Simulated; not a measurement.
Reactions of `C=C(F)[SiH2]O`.

Gas-phase electronic energies from the program, PBE0-D4/def2-TZVP geometries. CBS: MP2 limit from def2 TZ/QZ plus the TZ coupled-cluster correction, frozen cores. This one scheme is used for every species. Each species was taken in one conformer, which may not be the lowest.

(1) Order these by ΔE at CCSD(T)/CBS, lowest first. (Best estimate.)
A. `C=C(F)[SiH2]O` + `C#C[SiH2][AlH2]` → `C=C(F)[SiH2][AlH2]` + `C#C[SiH2]O`
B. `C=C(F)[SiH2]O` + `BN` → `BN[SiH2]O` + `C=CF`
C. `C=C(F)[SiH2]O` + `S[SiH2]Cl` → `O[SiH2]S[SiH2]Cl` + `C=CF`
D. `C=C(F)[SiH2]O` + H₂O → `C=C(O)F` + `O[SiH3]`
E. `C=C(F)[SiH2]O` + `OBF` → `O[SiH2]OBF` + `C=CF`
F. `C=C(F)[SiH2]O` + `C[SiH3]` → `C[SiH2][SiH2]O` + `C=CF`
G. `C=C(F)[SiH2]O` + `NC[NH][AlH2]` → `C=C(F)[SiH2]N` + `OC[NH][AlH2]`
H. `C=C(F)[SiH2]O` + HCl → `C=C(F)Cl` + `O[SiH3]`

Largest T1 diagnostic: 0.013, for `C#C[SiH2][AlH2]`.

Results:

(1) E (-108.8 kJ/mol), C (-79.5 kJ/mol), B (-60.9 kJ/mol), A (-3.2 kJ/mol), F (+9.8 kJ/mol), G (+39.7 kJ/mol), D (+49.1 kJ/mol), H (+63.8 kJ/mol).

Wall times of runs on species here: PBE0-D4/def2-TZVP vibrational analysis (17 runs), 0.8 s to 4.1 min each. They ran on 2 to 4 threads of various AMD EPYC and Arm Neoverse processors (where recorded). Some shared hosts; development build.
